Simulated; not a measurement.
`C=C[NH][GeH2][F]` and `C=CNCC` differ in one atom or group.

PBE0-D4/def2-TZVP geometries, multiplicity 1. Each molecule was computed in one conformer, which needn't be the lowest.

Scalar relativity is left out up to krypton.

| property | `C=C[NH][GeH2][F]` |
| --- | --- |
| size of the dipole moment (PBE/def2-TZVPP) / D | 1.93 |
| HOMO–LUMO gap (B3LYP/def2-TZVPP) / eV | 6.17 |
| LUMO energy (PBE/def2-TZVPP) / eV | -0.63 |
| HOMO energy (PBE/def2-TZVPP) / eV | -5.23 |
| HOMO energy (PBE0/def2-TZVPP) / eV | -6.33 |
| HOMO energy (B3LYP/def2-TZVPP) / eV | -6.12 |

Question: What does the change do to each property? (An estimate is asked.)

Answer: Computed: 
| property | `C=CNCC` | shift |
| --- | --- | --- |
| size of the dipole moment (PBE/def2-TZVPP) / D | 1.71 | -0.22 |
| HOMO–LUMO gap (B3LYP/def2-TZVPP) / eV | 6.30 | 0.13 |
| LUMO energy (PBE/def2-TZVPP) / eV | 0.05 | 0.68 |
| HOMO energy (PBE/def2-TZVPP) / eV | -4.59 | 0.64 |
| HOMO energy (PBE0/def2-TZVPP) / eV | -5.71 | 0.62 |
| HOMO energy (B3LYP/def2-TZVPP) / eV | -5.51 | 0.61 |

With PBE0 the HOMO rises by 0.62 eV and the LUMO rises by 0.73 eV, so the gap widens by about 0.11 eV. PBE moves the HOMO by 0.64 eV and ωB97M-V by 0.61 eV. Dipoles are sizes alone; their direction can turn.

B3LYP here is the variant with VWN-RPA as its local correlation; programs differ in this.

Positive LUMOs are unbound, so they and the gaps depend on the basis.

Wall times of runs on species here (11 to 14 atoms): PBE0-D4/def2-TZVPP single point (2 runs), 2.2 to 3.7 s each on 2 to 4 threads, plus one NVIDIA H100 GPU for one of the runs; PBE0-D4/def2-TZVP relaxation (2 runs), 16 to 32 s each on 2 to 4 threads, plus one NVIDIA H100 GPU for one of the runs. They ran on AMD EPYC 7R13 or Arm Neoverse V1. The hosts and some GPUs were shared with other jobs. The program was a development build.
